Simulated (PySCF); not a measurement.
Zero-point energy (kcal/mol) of eight boron compounds: PBE-D3(BJ) beside B3LYP-D3(BJ), computed with PySCF for isolated molecules in the bases named; differences from unrounded values. The eight are the first of their class met in an unordered collection, after screening for sound electronic states; none was chosen by its value. Each level has its own optimised geometry.

```csv
molecule,basis,B3LYP-D3(BJ)
"B(H)(OEt)(NH2) (C₂H₈BNO), SMILES CCOBN",def2-SVP,69.45
"C3H5BO2, SMILES C(=O)B(O)C=C",def2-SVP,50.77
"B(Me)(Et)(OH) (C3H9BO), SMILES CCB(C)O",def2-SVP,75.71
"B(H)(F)(NMe2) (C2H7BFN), SMILES CN(C)BF",def2-SVP,61.99
"B(F)(Cl)2(NH3) (BCl2FH3N), SMILES FB(Cl)Cl.N (of its parts, which are bonded in the computed structure), neutral, multiplicity 1",def2-SVP,30.96
"C2H8BN, SMILES B(N)CC",def2-SVP,65.89
"B(OMe)(PH2)2 (CH7BOP2), SMILES B(P)(OC)P",def2-SVP,51.56
"B(OH)2(OMe) (CH₅BO₃), SMILES OB(OC)O",def2-SVP,47.87
```

### Question
Estimate the PBE-D3(BJ) values and say how PBE-D3(BJ) differs from B3LYP-D3(BJ) over the set. (Estimate from the structure and the level; the computed values follow.)

### Answer

| molecule | PBE-D3(BJ) | difference |
|---|---|---|
| B(H)(OEt)(NH2) (C₂H₈BNO), SMILES CCOBN | 67.64 | -1.81 |
| C3H5BO2, SMILES C(=O)B(O)C=C | 49.33 | -1.45 |
| B(Me)(Et)(OH) (C3H9BO), SMILES CCB(C)O | 73.81 | -1.90 |
| B(H)(F)(NMe2) (C2H7BFN), SMILES CN(C)BF | 60.34 | -1.65 |
| B(F)(Cl)2(NH3) (BCl2FH3N), SMILES FB(Cl)Cl.N (of its parts, which are bonded in the computed structure), neutral, multiplicity 1 | 30.12 | -0.84 |
| C2H8BN, SMILES B(N)CC | 64.27 | -1.62 |
| B(OMe)(PH2)2 (CH7BOP2), SMILES B(P)(OC)P | 50.05 | -1.51 |
| B(OH)2(OMe) (CH₅BO₃), SMILES OB(OC)O | 46.52 | -1.35 |
PBE-D3(BJ) lies below B3LYP-D3(BJ) in 8 and above it in 0 of the eight; the mean signed difference is -1.52 and the largest -1.90 kcal/mol.
